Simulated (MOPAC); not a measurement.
MOPAC input (AM1):

```
AM1 FORCE THERMO(298,298) PRECISE LET CHARGE=-1 GEO-OK AUX(PRECISION=9) THREADS=1
HS2

S     0.95822389 1   -0.45524455 1    0.00676275 1
S    -0.86280907 1    0.49085304 1   -0.00569635 1
H    -1.66734454 1   -0.55523394 1   -0.01830968 1
```

From the last part of the output:

```
     H    3   0.345855   2.316751   2.348116

          HEAT OF FORMATION =     -19.736539 KCALS/MOLE

          ZERO POINT ENERGY       4.597 KCAL/MOL

           NORMAL COORDINATE ANALYSIS (Total motion = 1 Angstrom)

   Root No.       1         2         3

                 1 A'      2 A'      3 A'

                 384.6     825.8    2005.2

   x  S    1   -0.4473   -0.0179   -0.0011
   y  S    1    0.0019   -0.0191   -0.0001
   z  S    1   -0.0000    0.0000    0.0000
   x  S    2    0.4499   -0.0115   -0.0044
   y  S    2   -0.0038    0.0238   -0.0299
   z  S    2    0.0000   -0.0000    0.0000
   x  H    3   -0.0823    0.9355    0.1737
   y  H    3    0.0615   -0.1491    0.9530
   z  H    3   -0.0000    0.0000   -0.0000

           MASS-WEIGHTED COORDINATE ANALYSIS (NORMAL COORDINATES)

   Root No.       1         2         3

                 1 A'      2 A'      3 A'

                 384.6     825.8    2005.2

   x  S    1   -0.7048   -0.1041   -0.0061
   y  S    1    0.0029   -0.1113   -0.0004
   z  S    1   -0.0000    0.0000    0.0000
   x  S    2    0.7088   -0.0669   -0.0252
   y  S    2   -0.0060    0.1385   -0.1714
   z  S    2    0.0000   -0.0000    0.0000
   x  H    3   -0.0230    0.9641    0.1766
   y  H    3    0.0172   -0.1536    0.9689
   z  H    3   -0.0000    0.0000   -0.0000

          DESCRIPTION OF VIBRATIONS

 VIBRATION          1    1A'         ATOM PAIR     ENERGY CONTRIBUTION    RADIAL
 FREQUENCY           384.63         S 1 -- S 2         +78.3% (100.3%)    100.0%
 TRANSITION DIPOLE   1.3638         S 2 -- H 3         +21.7% ( 52.8%)      2.1%
 TRAVEL (Ang.)       0.1047
 REDUCED MASS       16.0042
 EFFECTIVE MASS     32.1715
 FORCE CONSTANT      1.3950

 VIBRATION          2    2A'         ATOM PAIR     ENERGY CONTRIBUTION    RADIAL
 FREQUENCY           825.80         S 2 -- H 3         +99.5% ( 97.7%)      1.0%
 TRANSITION DIPOLE   0.2823         S 1 -- S 2          +0.5% (  7.1%)      2.2%
 TRAVEL (Ang.)       0.2930
 REDUCED MASS        0.9508
 EFFECTIVE MASS      1.5554
 FORCE CONSTANT      0.3820

 VIBRATION          3    3A'         ATOM PAIR     ENERGY CONTRIBUTION    RADIAL
 FREQUENCY          2005.18         S 2 -- H 3         +99.9% (100.0%)    100.0%
 TRANSITION DIPOLE   0.2722
 TRAVEL (Ang.)       0.1855
 REDUCED MASS        0.9771
 EFFECTIVE MASS      1.3103
 FORCE CONSTANT      2.3147

      SYMMETRY NUMBER FOR POINT-GROUP Cs  =  1

          SYSTEM IS A GROUND STATE

 HS2

          MOLECULE IS NOT LINEAR

          THERE ARE  3 GENUINE VIBRATIONS IN THIS SYSTEM
          THIS THERMODYNAMICS CALCULATION IS LIMITED TO
          MOLECULES WHICH HAVE NO INTERNAL ROTATIONS

                    CALCULATED THERMODYNAMIC PROPERTIES
                                          *
   TEMP. (K)   PARTITION FUNCTION   H.O.F.    ENTHALPY  HEAT CAPACITY ENTROPY
                                   KCAL/MOL   CAL/MOLE    CAL/K/MOL  CAL/K/MOL

 298.00  VIB.     0.1208D+01                   248.4657     2.1227     1.2085
         ROT.     0.6828D+04                   888.2803     2.9808    20.5254
         INT.     0.8245D+04                  1136.7460     5.1035    21.7338
         TRA.     0.5081D+27                  1480.4672     4.9680    38.4375
         TOT.                      -19.737    2617.2132    10.0715    60.1714

   *: NOTE: HEATS OF FORMATION ARE RELATIVE TO THE
            ELEMENTS IN THEIR STANDARD STATE AT 298K
              (=  Standard Enthalpy of Formation).

            Hvib:  Zero-point energy is not included.
                   frequencies of less than zero cm-1 are not included.
            Hrot = (3/2)RT
            Htra = (3/2)RT + pV = (5/2)RT

            Heat capacity is Cp, not Cv

          For more information, see: HTTP://OpenMOPAC.net/Manual/thermochemistry.html

           FORCE CONSTANT IN CARTESIAN COORDINATES (Millidynes/A)

    ATOM   CHEMICAL       X               Y               Z
   NUMBER   SYMBOL  FORCE CONSTANT  FORCE CONSTANT  FORCE CONSTANT

      1       S        1.530405        0.159891       -0.000019
      2       S        1.509876        2.477686       -0.000475
      3       H        0.450923        2.251063        0.000309

 **********************
 *                    *
 * JOB ENDED NORMALLY *
 *                    *
 **********************

 == MOPAC DONE ==
```

The dipole moment of an ion depends on the origin.
